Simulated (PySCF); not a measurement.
C₂H₅O₂, SMILES OC(C)=[OH+], charge +1.

The structure is a stationary point at B3LYP-D3(BJ)/def2-SVP. The isomer is the one that the SMILES or the coordinates give; other isomers of the formula were not compared. Other conformers were not sampled.

Two levels are set side by side: PBE/def2-TZVPD (PySCF) and M06-2X/def2-TZVPD (PySCF). Same geometry, gas phase. Differences are taken from unrounded values.

```csv
quantity,PBE
orbital gap (eV),6.91
highest occupied level (eV),-15.42
lowest empty level (eV),-8.50
mean polarisability (bohr³),31.7
```

Q: These are the PBE values. What does M06-2X give? (The exact figures need the calculation; the answer reports its results.)

A: 
```json
[
 {"quantity": "orbital gap (eV)", "M06-2X": "12.38", "PBE minus M06-2X": "-5.47"},
 {"quantity": "highest occupied level (eV)", "M06-2X": "-18.70", "PBE minus M06-2X": "3.29"},
 {"quantity": "lowest empty level (eV)", "M06-2X": "-6.32", "PBE minus M06-2X": "-2.19"},
 {"quantity": "mean polarisability (bohr³)", "M06-2X": "30.2", "PBE minus M06-2X": "1.5"}
]
```

PBE's occupied levels lie high since its potential decays too fast outside the molecule; exact exchange lowers them and widens the gap. Loosely held outer electrons make PBE densities more polarisable. Differences between two approximate levels are no errors against the true value.

Rough cost on one machine, each run with all the roots and properties that it gave: M06-2X against PBE about 3 times.
